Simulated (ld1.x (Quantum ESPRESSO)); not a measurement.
Building the RRKJ potential for gallium (Ga) (PBE, scalar-relativistic).

ld1.x (Quantum ESPRESSO) 7.5 was run on this input:

```
&input
   title='Ga', zed=31., rel=1, dft='PBE', iswitch=3,
   config='[Ar] 3d10 4s2 4p0.5 4d-2',
   nld=3, rlderiv=0.70, eminld=-3.0, emaxld=5.0, deld=0.02
 /
 &inputp
   pseudotype=2, tm=.false., lloc=1,
   nlcc=.true., new_core_ps=.true., rcore=0.30,
   file_pseudopw='Ga.UPF', file_wfcaegen='ae.wfc', file_wfcncgen='nc.wfc', file_beta='beta', file_chi='chi'
 /
3
4S  1  0   2.00   0.00  0.60  0.60  0.0
4D  3  2  -2.00   0.05  0.60  0.60  0.0
4P  2  1   0.50   0.00  0.65  0.65  0.0
 &test
   configts(1)='4s2 4p0.5'
 /
```

Command:

```bash
ld1.x < Ga.in > Ga.out
```

Output (shortened: banner, matrices, multipoles, cross overlaps and the repeated all-electron block are left out):

```
[... start of the log left out ...]
     Eh   =    1669.688649 Ry,     834.844325 Ha,   22717.271373 eV
     Exc  =    -150.771696 Ry,     -75.385848 Ha,   -2051.353425 eV

     normalization and overlap integrals

     s(1S/1S) =  1.000000  <r> =   0.0486  <r2> =    0.0032  r(max) =   0.0319
     s(2S/2S) =  1.000000  <r> =   0.2178  <r2> =    0.0560  r(max) =   0.1833
     s(2P/2P) =  1.000000  <r> =   0.1907  <r2> =    0.0446  r(max) =   0.1464
     s(3S/3S) =  1.000000  <r> =   0.6518  <r2> =    0.4907  r(max) =   0.5647
     s(3P/3P) =  1.000000  <r> =   0.6792  <r2> =    0.5442  r(max) =   0.5647
     s(3D/3D) =  1.000000  <r> =   0.8094  <r2> =    0.8589  r(max) =   0.5305
     s(4S/4S) =  1.000000  <r> =   2.2812  <r2> =    6.0200  r(max) =   1.8748
     s(4P/4P) =  1.000000  <r> =   3.0942  <r2> =   11.3185  r(max) =   2.4073

     ------------------------ End of All-electron run ------------------------

     --------------------- Generating NC pseudopotential ---------------------

      Generating local pot.: lloc=1, matching radius rcloc =   0.6500

      Computing core charge for nlcc:

       r > 0.30 : true rho core
      Core charge pseudized with two Bessel functions
      Integrated core pseudo-charge :  24.72

      Wfc   4S  rcut= 0.601  Estimated cut-off energy=      364.57 Ry
     l=   0 Node at 0.14457062
      This function has    1 nodes for 0 < r <    0.601

 %%%%%%%%%%%%%%%%%%%%%%%%%%%%%%%%%%%%%%%%%%%%%%%%%%%%%%%%%%%%%%%%%%%%%%%%%%%%%%
     Error in routine compute_phi (1):
     phi has nodes before r_c
 %%%%%%%%%%%%%%%%%%%%%%%%%%%%%%%%%%%%%%%%%%%%%%%%%%%%%%%%%%%%%%%%%%%%%%%%%%%%%%

     stopping ...
```

The run stopped because the RRKJ expansion in Bessel functions gave a pseudo-wave with a node inside its radius.

The run took about 0.08 s on one core of a shared server CPU.
